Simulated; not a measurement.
Input (B2PLYP/def2-TZVPD):

Input:
```yaml
crystal:
  periodic: [false, false, false]
  atoms:
    - {symbol: Te, position_ang: [-0.00000000, -0.00000000, -0.03158065]}
    - {symbol: H, position_ang: [0.00000000, 0.00000000, 1.64219355]}
basis:
  gaussian:
    orbitals: def2-TZVPD
hamiltonian:
  xc: {name: B2PLYP}
total_charge: -1
magnetization: {spin_polarized: false}
correlation: {electrons: outside_noble_gas}
```

End of the output:

```
WARN dft: RAYON_NUM_THREADS=1 ignored (pool sized by the plan → 1); use --threads N
Functional definition: B2PLYP
integrals: 0.02 GiB planned
614 factors; integrals over basis functions are off by at most 9.9e-4 eV
mean field: 0.16 GiB planned
mean field evaluation 1: about -7301.6855 eV, gradient 1.4e1 eV
mean field evaluation 2: about -7301.6852 eV, gradient 1.4e1 eV
mean field evaluation 4: about -7302.1166 eV, gradient 7.2e-1 eV
mean field evaluation 8: about -7302.1180 eV, gradient 2.3e-2 eV
mean field evaluation 16: about -7302.1180 eV, gradient 1.6e-6 eV
mean field -7302.11797743 eV, -268.3478861172 hartree, gradient 1.6e-6 eV, S^2 0.000000; 0 other end points of the search recorded, 0 dependent functions left out
9 core orbitals not correlated
reference -7302.11808814 eV, -268.3478901857 hartree; 4, 4 occupied and 55, 55 virtual orbitals, 614 factors
second order -4.87914746 eV of doubles, -0.00000000 eV of singles
Total energy: -7303.43545795 eV, -268.3963026334 hartree
```
